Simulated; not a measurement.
Four-centre ligand exchange

Start structure (Si4H12O4, singlet), relaxed at PBE0-D4/def2-TZVP:

Si1  (-0.802, -0.331, 0.232)
O2  (-0.385, -0.279, -1.352)
Si3  (0.444, -1.264, -2.380)
O4  (-0.003, 0.802, 1.059)
Si5  (0.305, 2.397, 1.289)
O6  (-0.366, -1.786, 0.807)
Si7  (0.607, -2.475, 1.935)
H8  (-2.256, -0.162, 0.343)
H9  (-1.059, 1.642, -1.783)
O10  (-1.446, 2.386, -1.308)
H11  (-0.336, -2.495, -2.660)
H12  (0.647, -0.503, -3.637)
H13  (1.760, -1.633, -1.801)
H14  (1.165, 2.483, 2.498)
H15  (1.058, 2.960, 0.140)
H16  (-0.940, 3.165, 1.523)
H17  (0.379, -3.940, 1.889)
H18  (0.279, -1.959, 3.288)
H19  (2.032, -2.185, 1.630)
H20  (-1.082, 3.175, -1.714)
(Å)

The step: Si₄H₁₀O₃ ([SiH3][O][SiH]([O][SiH3])[O][SiH3]) + H₂O → Si₃H₈O₃ ([OH][SiH]([O][SiH3])[O][SiH3]) + SiH₄O ([OH][SiH3]); bonds formed: Si1–O10, O2–H9; bonds broken: Si1–O2, H9–O10. Basis: def2-TZVPP and def2-QZVPP; cores frozen in the correlated methods. Extrapolation: Hartree–Fock as exp(−7.88 √X), correlation as X^−2.97. Energies below are by CCSD(T) at an estimated basis limit (MP2 extrapolated from triple and quadruple zeta, plus CCSD(T) − MP2 in triple zeta).

Task: What are the electronic barrier and the energy of the step, from the start structure to the end structure? (To be estimated.)

Result: By the calculation: Barrier 1.480 eV; step energy 0.149 eV (uphill); reverse barrier, their difference, 1.331 eV. Barrier and step energy count from the start structure, the reverse barrier from the end structure.

The saddle point: One imaginary mode of 919i cm⁻¹.
```json
{"pair": "Si1–O10", "start (Å)": "3.19", "saddle (Å)": "1.84", "end (Å)": "1.65"}
{"pair": "O2–H9", "start (Å)": "2.08", "saddle (Å)": "1.27", "end (Å)": "0.97"}
{"pair": "Si1–O2", "start (Å)": "1.64", "saddle (Å)": "1.90", "end (Å)": "3.41"}
{"pair": "H9–O10", "start (Å)": "0.96", "saddle (Å)": "1.14", "end (Å)": "1.87"}
```

Zero-point energy (harmonic, PBE0-D4): ZPE is 3.385 eV at the start and 3.334 eV at the saddle, so the barrier goes from 1.480 to 1.430 eV.

No T1 diagnostic of these runs exceeds 0.013.

Labels in which every atom is bracketed show which atoms are joined, not bond orders.

For scale, one of the runs: CCSD(T)/def2-TZVPP, 460 basis functions, launched by `dft run in.yaml --threads 4 --pin off --events-out ev --progress --plain --max-ram 63488MiB --backend cuda --devices 0, --max-vram 37GiB`. Hardware: 4 CPU threads of an AMD EPYC 7R13 and a share of one NVIDIA H100, shared host. Wall time 46 s; peak host memory 1.3 GiB.
